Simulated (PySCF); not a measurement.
# Does the structure fit the spectrum?

A compound C7H13NSi gives the data below (simulated from a calculation) and was assigned the structure `C=C1CC/C1=C\C[SiH2]N`.

¹³C{¹H} NMR (computed): δ 137.4 (C), 135.3 (C), 125.3 (CH), 117.7 (CH), 25.2 (CH2), 21.9 (CH3), 15.5 (CH3).

¹H NMR (300 MHz, computed): δ 6.35 (m, 1H), 6.25 (m, 1H), 5.01 (s, 3H), 2.47 (q, 2H), 2.45 (s, 3H), 1.15 (t, 3H).

[PySCF: geometry from GFN2-xTB; GIAO PBE0/pcSseg-1 shieldings; fast rotation and ring inversion assumed for equivalent nuclei; a single conformation; gas phase; no relativistic terms]

Referencing at the same level of theory: ¹H (31.72 ppm), ¹³C (186.93 ppm) vs TMS.

(1) Compare with the shifts computed for the proposed structure, pairing carbons in order of shift.

(2) Which isomer fits?

Results:

(1) Mapped SMILES: `[CH2:1]=[C:2]1[CH2:3][CH2:4]/[C:5]1=[CH:6]\[CH2:7][SiH2:8][NH2:9]`. Each H is labelled by its parent atom.

```csv
atom,computed for proposal,given list,difference
C2,154.9,137.4,+17.5
C5,145.2,135.3,+9.9
C6,125.2,125.3,-0.1
C1,107.3,117.7,-10.4
C3,28.0,25.2,+2.8
C4,26.8,21.9,+4.9
C7,19.0,15.5,+3.5
```

The rms difference is 8.9 ppm and the largest +17.5 ppm at C2 (fully substituted alkene carbon). The carbon types in order of shift don't match either: C, C, CH, CH2, CH2, CH2, CH2 for the proposal against C, C, CH, CH, CH2, CH3, CH3 in the data. The proposal doesn't fit.

(2) `CCc1cc(C)n([SiH3])c1`.

1. Carbon types of the structure: 2 × C, 2 × CH, 1 × CH2, 2 × CH3, leaving 3 H on heteroatoms.
2. δC 137.4: substituted aromatic carbon next to a ring nitrogen.
3. δC 135.3: substituted aromatic carbon.
4. δC 125.3: aromatic CH next to a ring nitrogen.
5. δC 117.7: aromatic CH.

Other isomers checked: C/N=C\C/C(C)=C1/C[SiH2]1 (rms 32.0 ppm); C/C=C(\C#N)C(C)(C)[SiH3] (rms 33.7 ppm).

The shifts were computed for this structure.

Shifts are as computed. Against solution values, carbons near 30 ppm lie about +3 ppm off and those near 130 ppm about +5 ppm. Of 1309 compounds with measured shifts, 239 miss one by over three times the rms of a fit or turn the order of signals round; such compounds aren't used in these exercises. No couplings were computed; multiplicities are counted from neighbouring protons, with m where these are inequivalent, close in shift, in a saturated or five-membered ring or joined by F or P, and br s for small geminal =CH2 splittings.

Time and hardware: 4 timed runs behind this (PBE0/pcSseg-1 NMR shielding; inputs of 22 atoms) took 1.7 to 2.5 min of wall time each, on one thread of Arm Neoverse N1 or Intel Xeon at 2.5 GHz. The hosts were shared, so the times are rough.
